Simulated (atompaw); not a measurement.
# Reading a pseudo-wave (Ra)

Columns: radius, all-electron u(r) and pseudo u(r) of the 6p shell (level -16.93 eV) of radium in the configuration [Xe] 4f14 5d10 6s2 6p6 6d0 7s1.75 7p0.25; PBE, scalar-relativistic, PAW (atompaw) scheme, atompaw 4.2.0.5.

```csv
r (bohr),all-electron,pseudo
0.115,-0.1946,0.0077
0.231,0.1977,0.0309
0.346,0.2033,0.0681
0.462,-0.1271,0.1185
0.577,-0.3696,0.1790
0.692,-0.4136,0.2477
0.808,-0.2996,0.3223
0.923,-0.1044,0.3986
1.038,0.1129,0.4741
1.154,0.3175,0.5466
1.269,0.4877,0.6119
1.385,0.6205,0.6689
1.500,0.7143,0.7147
1.615,0.7742,0.7485
1.731,0.8056,0.7695
1.846,0.8135,0.7774
1.962,0.8031,0.7728
2.077,0.7793,0.7568
2.192,0.7458,0.7310
2.308,0.7055,0.6970
2.423,0.6616,0.6574
2.538,0.6158,0.6141
2.654,0.5691,0.5686
2.769,0.5236,0.5235
2.885,0.4792,0.4792
3.000,0.4372,0.4372
```

(1) How many radial nodes do the two functions have?

(2) Where does each function peak?

(3) Is the pseudo-wave norm-conserving?

Answers

(1) The all-electron 6p function has n − l − 1 = 4 (the table is too coarse to show those close to the nucleus); the pseudo-wave has 0, since the states of the same l below it are removed with the core.

(2) Outermost all-electron maximum near 1.85 bohr, pseudo maximum near 1.85 bohr (to the table’s step).

(3) No, it belongs to a PAW set: the norm inside the radius is not constrained, and the difference is carried by the augmentation charge.

Time and hardware: the atompaw run behind this took 14 s (wall time) on one thread (processor not recorded).
